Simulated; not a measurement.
Results of a calculation; reference values are marked as such.
V9+, 14 electrons, occupied as [Ne] 3s2 3p2. Level of theory: non-relativistic Kohn-Sham, PBE, spin-polarised, spherical densities, point nucleus; open shells are filled with parallel spins first (a radial shooting solver on a logarithmic mesh with Libxc functionals).

Normalised radial functions P(r) = r R(r), r in bohr:

r,2s up,3s down,3p up
0.007604,0.4094,0.1750,0.0087
0.009589,0.4921,0.2104,0.0135
0.012,0.5806,0.2481,0.0206
0.01513,0.6775,0.2892,0.0316
0.01893,0.7697,0.3283,0.0474
0.02368,0.8504,0.3620,0.0703
0.02986,0.9059,0.3843,0.1042
0.03736,0.9113,0.3843,0.1498
0.04712,0.8402,0.3501,0.2134
0.05895,0.6708,0.2721,0.2921
0.07375,0.3822,0.1413,0.3867
0.093,-0.0461,-0.0498,0.4940
0.1164,-0.5574,-0.2722,0.5910
0.1467,-1.1175,-0.5008,0.6568
0.1836,-1.5825,-0.6566,0.6497
0.2297,-1.8566,-0.6734,0.5341
0.2896,-1.8532,-0.4802,0.2724
0.3624,-1.5737,-0.0829,-0.1087
0.457,-1.1054,0.4615,-0.5711
0.5717,-0.6413,0.9499,-0.9689
0.721,-0.2845,1.2237,-1.1917
0.902,-0.0965,1.1638,-1.1359
1.128,-0.0228,0.8487,-0.8509
1.423,-0.0032,0.4551,-0.4782
1.78,-0.0003,0.1786,-0.2010
2.245,0.0000,0.0444,-0.0550
2.809,0.0000,0.0070,-0.0098

2s up: eigenvalue -801.46 eV, 1 radial node at r = 0.0910 bohr, <r> = 0.309 bohr, 90 % of the charge inside 0.479 bohr. 3s down: eigenvalue -237.97 eV, 2 radial nodes at r = 0.0880, 0.376 bohr, <r> = 0.846 bohr, 90 % of the charge inside 1.24 bohr. 3p up: eigenvalue -216.71 eV, 1 radial node at r = 0.342 bohr, <r> = 0.850 bohr, 90 % of the charge inside 1.26 bohr.

Timing: the run behind this took 0.08 s on one thread (processor not recorded).
